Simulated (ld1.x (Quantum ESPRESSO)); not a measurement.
## Pseudopotential generation for selenium (Se): PAW, PBE, scalar-relativistic.

Input for ld1.x (Quantum ESPRESSO) 7.5:

```
&input
   title='Se', zed=34., rel=1, dft='PBE', iswitch=3,
   config='[Ar] 3d10 4s2 4p3',
   nld=3, rlderiv=1.80, eminld=-7.0, emaxld=5.0, deld=0.02
 /
 &inputp
   pseudotype=3, lpaw=.true., tm=.true., lloc=-1, rcloc=1.05,
   nlcc=.true., new_core_ps=.true.,
   which_augfun='PSQ', rmatch_augfun_nc=.true.,
   file_pseudopw='Se.UPF', file_wfcaegen='ae.wfc', file_wfcncgen='nc.wfc', file_beta='beta', file_chi='chi', file_wfcusgen='us.wfc'
 /
6
4S  1  0   2.00   0.00  1.45  1.65  0.0
4S  1  0   0.00  -1.50  1.45  1.65  0.0
4P  2  1   3.00   0.00  1.15  1.45  0.0
4P  2  1   0.00   0.25  1.15  1.45  0.0
3D  3  2  10.00   0.00  0.45  0.60  0.0
3D  3  2   0.00  -2.50  0.45  0.60  0.0
 &test
   configts(1)='3d10 4s2 4p3'
 /
```

Command:

```bash
ld1.x < Se.in > Se.out
```

Output (shortened: banner, matrices, multipoles, cross overlaps and the repeated all-electron block are left out):

```
[... start of the log left out ...]
     s(3D/3D) =  1.000000  <r> =   0.6299  <r2> =    0.4961  r(max) =   0.4544
     s(4S/4S) =  1.000000  <r> =   1.7448  <r2> =    3.4774  r(max) =   1.4898
     s(4P/4P) =  1.000000  <r> =   2.1203  <r2> =    5.2098  r(max) =   1.7527

     ------------------------ End of All-electron run ------------------------

     --------------------- Generating PAW atomic setup --------------------

      Generating local potential from pseudized AE potential:
      Matching radius rcloc =   1.0500

      Local pseudo, rcloc= 1.050 Estimated cut-off energy=    21.97 Ry

      Computing core charge for nlcc:

       r > 0.26 : true rho core
      Core charge pseudized with two Bessel functions
      Integrated core pseudo-charge :  15.37
      Wfc-us  4S rcutus= 1.646  Estimated cut-off energy=    16.99 Ry
      Wfc-us  4S rcutus= 1.646  Estimated cut-off energy=    17.81 Ry
      Wfc-us  4P rcutus= 1.453  Estimated cut-off energy=    34.00 Ry
      Wfc-us  4P rcutus= 1.453  Estimated cut-off energy=    35.79 Ry
      Wfc-us  3D rcutus= 0.606  Estimated cut-off energy=   308.99 Ry
      Wfc-us  3D rcutus= 0.606  Estimated cut-off energy=   316.24 Ry

     Required augmentation: PSQ   radius:    1.650000

     Q pseudized with Bessel functions
     Expected ecutrho=    2029.3051 due to l1=  2   l2=  2

 %%%%%%%%%%%%%%%%%%%%%%%%%%%%%%%%%%%%%%%%%%%%%%%%%%%%%%%%%%%%%%%%%%%%%%%%%%%%%%
     Error in routine new_paw_hamiltonian (1):
     negative rho
 %%%%%%%%%%%%%%%%%%%%%%%%%%%%%%%%%%%%%%%%%%%%%%%%%%%%%%%%%%%%%%%%%%%%%%%%%%%%%%

     stopping ...
```

The run stopped because the spherical valence density built from the smooth waves and the augmentation charge turned negative at some radius.

The run took about 0.71 s on one core of a shared server CPU.
